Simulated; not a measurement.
Neutral meitnerium inside a hard spherical wall (all orbitals vanish at R), configuration held at [Rn] 5f14 6d7 7s2 and not refilled when levels cross. All-electron calculation, scalar-relativistic Kohn-Sham, PBE, spin-polarised, spherical densities, finite nucleus; open shells are filled with parallel spins first (spin-orbit coupling, left out, can overturn this in heavy ions); Fermi nuclear charge, rms radius 6.02 fm (estimated from 0.836 A^(1/3) + 0.57 fm). Program: a radial shooting solver on a logarithmic mesh with Libxc functionals. Eigenvalues in eV for spin up, with the zero of energy where the potential of the charges vanishes at infinity; a dash marks a level that is unbound or too diffuse for the functional's potential to be trusted. A positive occupied level is held by the wall or, in an anion where self-interaction has pushed it up, behind a barrier. The pressure on the wall is -dE/dV.

| R (bohr) | E (hartree) | kinetic (hartree) | e(6p) | e(5f) | e(7s) | e(6d) | e(7p, empty) | e(7d, empty) | pressure (GPa) |
|---|---|---|---|---|---|---|---|---|---|
| free | -43589.3718 | 56377.888 | -51.135 | -50.050 | -8.606 | -6.576 | - | - | 0 |
| 20 | -43589.3718 | 56377.888 | -51.135 | -50.050 | -8.606 | -6.576 | -1.197 | - | < 0.0001 |
| 15 | -43589.3718 | 56377.888 | -51.135 | -50.050 | -8.606 | -6.576 | -1.193 | - | < 0.0001 |
| 12 | -43589.3718 | 56377.888 | -51.134 | -50.050 | -8.606 | -6.576 | -1.167 | 2.069 | 0.000121 |
| 5 | -43589.2594 | 56378.671 | -48.783 | -47.576 | -6.487 | -4.482 | 3.941 | 17.200 | 15.5 |
| 4 | -43588.8575 | 56380.825 | -44.618 | -42.989 | -1.730 | -0.526 | 12.515 | 33.474 | 118 |
| 3.5 | -43588.2184 | 56383.863 | -40.387 | -38.155 | 4.324 | 3.917 | 22.677 | 50.189 | 366 |
| 3 | -43586.6276 | 56390.967 | -33.227 | -29.768 | 17.077 | 12.324 | 42.904 | 80.105 | 1290 |
| 2.5 | -43582.1502 | 56410.140 | -19.541 | -14.026 | 47.126 | 30.164 | 86.939 | 138.96 | 5600 |
| 2 | -43567.0297 | 56471.401 | 13.508 | 19.541 | 128.95 | 75.323 | 195.36 | 271.61 | 32300 |
| 1.5 | -43500.7348 | 56716.443 | 126.56 | 107.23 | 396.36 | 225.00 | 518.37 | 637.31 | 284000 |

Cost: 11 timed runs behind this took 0.31 to 0.38 s of wall time each (median 0.33 s), on one thread (processor not recorded).
